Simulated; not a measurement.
Cartesian coordinates (Å):
```xyz
6

O      1.9097    -0.5050    -0.0335
C      0.8198    -0.0430    -0.0249
C     -0.6243    -0.1043     0.0272
O      0.2372     1.1505    -0.0776
H     -1.1403    -0.1933     0.9756
H     -1.2021    -0.3048    -0.8669
```
Charge +1, spin multiplicity 2.

Level of theory: frozen-core CCSD(T)/cc-pVTZ // B3LYP-D3(BJ)/def2-TZVP. The geometry is that of the parent before the electron was removed.

- HF energy: -226.28821 Ha
- MP2 correlation energy: -0.72024 Ha

### Question
Estimate the CCSD correlation energy, the (T) correction, the total energy and the T1 diagnostic.

### Answer

The CCSD correlation energy is -0.74393 Ha and the (T) correction is -0.03642 Ha. The CCSD(T) total energy is -227.06856 Ha. The T1 diagnostic is 0.038.
